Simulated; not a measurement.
The numbers below are computed, except where a source is named.
Question: Species: No10+. Configuration: [Rn] 5f6. Level of theory: scalar-relativistic Kohn-Sham, LDA (Slater exchange, Perdew-Wang correlation), spin-polarised, spherical densities, finite nucleus; open shells are filled with parallel spins first (spin-orbit coupling, left out, can overturn this in heavy ions); Fermi nuclear charge, rms radius 5.9 fm (estimated from 0.836 A^(1/3) + 0.57 fm) (a radial shooting solver on a logarithmic mesh with Libxc functionals). Some entries of the table are withheld. Estimate them.

orbital  occ.  eigenvalue (eV)  r(max) (bohr)
1s down     1        -150021.3       0.006640
1s up       1        -150021.3       0.006640
2s up       1        -29386.47        0.04087
2s down     1        -29386.38        0.04087
2p up       3        -23445.08        0.03614
2p down     3        -23444.99        0.03614
3s up       1        -7799.136         0.1167
3s down     1        -7797.868         0.1167
3p up       3        -6187.500         0.1222
3p down     3        -6186.159         0.1222
3d up       5        -5005.089         0.1004
3d down     5        -5003.984         0.1004
4s up       1        -2239.124         0.2585
4s down     1        -2238.202         0.2585
4p up       3        -1714.554         0.2816
4p down     3        -1713.688         0.2816
4d up       5        -1264.247         0.2839
4d down     5        -1263.286         0.2839
4f up       7        -815.1518         0.2415
4f down     7        -813.8295         0.2416
5s up       1        -664.6571         0.5225
5s down     1        -660.8850         0.5218
5p up       3        -492.9192         0.5860
5p down     3        -488.4233         0.5850
5d up       5              (1)            (2)
5d down     5              (3)            (4)
6s up       1        -228.1682          1.037
6s down     1        -224.6286          1.041
5f up       6        -182.7314         0.7395
5f down     0        -178.0541         0.7390
6p up       3        -176.5990          1.204
6p down     3        -174.0580          1.211

Answer: 
(1) 5d up eigenvalue (eV): -333.7138
(2) 5d up r(max) (bohr): 0.6477
(3) 5d down eigenvalue (eV): -328.8667
(4) 5d down r(max) (bohr): 0.6464

Cost: the run behind this took 0.23 s of wall time on one thread (processor not recorded).
